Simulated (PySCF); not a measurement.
Species: C9H9NS.
Bonds: C1–C2, C2–C3, C3–C4 (aromatic), C4–C5 (aromatic), C5–C6 (aromatic), C6–S7 (aromatic), S7–C8 (aromatic), C8–N9 (aromatic), N9–C10 (aromatic), C10–C11 (aromatic), C3–C11 (aromatic), C6–C10 (aromatic). Hydrogens: H12, H13, H14 on C1; H15, H16 on C2; H17 on C4; H18 on C5; H19 on C8; H20 on C11.

Torsions of this conformer, `[CH3:1][CH2:2][c:3]1[cH:4][cH:5][c:6]2[s:7][cH:8][n:9][c:10]2[cH:11]1`: C1–C2–C3–C4 -84°.

The closed-shell ground state was solved at several levels (PySCF, density fitting, gas phase, non-relativistic). One conformer (not necessarily the lowest) at the PBE0-D3(BJ)/def2-SVP geometry, without solvent, vibrations or thermal averaging.

```
              level  basis functions  total energy (Eh)  HOMO (eV)  LUMO (eV)  gap (eV)  dipole (D)
CAM-B3LYP/def2-SVPD              299          -800.7193      -7.94      -0.10      7.84        1.44
      PBE0/pcSseg-1              239          -800.6495      -6.83      -1.14      5.69        1.41
```

Estimate the row for wB97X-D/pcSseg-2, a basis of 529 functions; the other rows only guide the guess.

Total energy -801.3454 Eh, HOMO -8.46 eV, LUMO 0.55 eV, gap 9.01 eV, dipole 1.41 D.

Over all these levels, which gives the widest orbital gap and which the narrowest?

wB97X-D/pcSseg-2 (range-separated hybrid) has the widest, 9.01 eV, and PBE0/pcSseg-1 (global hybrid, 25 % exact exchange) the narrowest, 5.69 eV. Functional and basis both differ between the two, so the spread mixes both effects.

How far do the dipole and the HOMO energy spread over the levels?

The dipole runs from 1.41 to 1.44 D (mean 1.42 D) and the HOMO from -8.46 to -6.83 eV.

The pairwise dispersion term of wB97X-D wasn't added to the energies; at a given geometry it leaves orbitals and properties as they are.

Wall times with 20 atoms in the input: PBE0/pcSseg-1 NMR shielding, 37 s; TDDFT CAM-B3LYP/def2-SVPD, 71 s; wB97X-D/pcSseg-2 NMR shielding, 2.4 min. They ran on 2 threads of AMD EPYC 9R45. The times give a sense of scale, and aren't a controlled comparison. The hosts were shared, so the times are rough.
